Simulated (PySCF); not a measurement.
These 4 structures share the formula C3H9As. Method: PySCF 2.14.0, PBE0-D3(BJ)/def2-SVP geometry optimisation, gas phase. One conformer each; no zero-point energy, no entropy. No frequencies were run at this level. Point groups hold within 0.08 Å.

Task: Order them by energy at this level, lowest first, and give relative energies in kJ/mol.
A. `[CH3:1][CH:2]([CH3:3])[AsH2:4]` with C1–C2–As4–H 44° and -49°
B. trimethyl arsine (`C[As](C)C`)
C. `[CH3:1][CH2:2][AsH:3][CH3:4]` with C1–C2–As3–C4 -168°
D. `[CH3:1][CH2:2][CH2:3][AsH2:4]` with C1–C2–C3–As4 64°, C2–C3–As4–H 162° and 69°

Result: B (0.0), C (17.9), A (22.4), D (25.8).

Neighbours about 10 kJ/mol apart or less (CC[AsH]C and CC(C)[AsH2]; CC(C)[AsH2] and CCC[AsH2]) can change places with a better method, another conformer or zero-point energy.

| SMILES | E (Eh) | E rel (kJ/mol) | dipole (D) | point group | A, B, C (MHz) |
| --- | --- | --- | --- | --- | --- |
| C[As](C)C | -2354.83735 | 0.0 | 1.03 | – | 4714, 4712, 3423 |
| CC[AsH]C | -2354.83055 | 17.9 | 1.12 | C1 | 9992, 2676, 2251 |
| CC(C)[AsH2] | -2354.82880 | 22.4 | 1.12 | – | 7557, 2760, 2199 |
| CCC[AsH2] | -2354.82751 | 25.8 | 1.12 | C1 | 10205, 2183, 1955 |

Task: How do the relative energies change in single points at B97-2/pcSseg-2 (no added dispersion term) on the same geometries?

Result: 
```tsv
SMILES	PBE0-D3(BJ)/def2-SVP (kJ/mol)	B97-2/pcSseg-2 (kJ/mol)	shift
C[As](C)C	0.0	0.0	0.0
CC[AsH]C	17.9	23.8	+5.9
CC(C)[AsH2]	22.4	39.7	+17.3
CCC[AsH2]	25.8	41.4	+15.6
```

Each column counts from its own lowest isomer. The order is unchanged; the largest shift is 17.3 kJ/mol.

Wall times with 13 atoms in the input: PBE0-D3(BJ)/def2-SVP geometry optimisation (4 runs), 20 to 75 s each; B97-2/pcSseg-2 NMR shielding (4 runs), 38 to 81 s each. They ran on one thread of various Arm Neoverse processors (where recorded). Each time covers all that its run computed. Some hosts were shared with other jobs, which can slow a run.
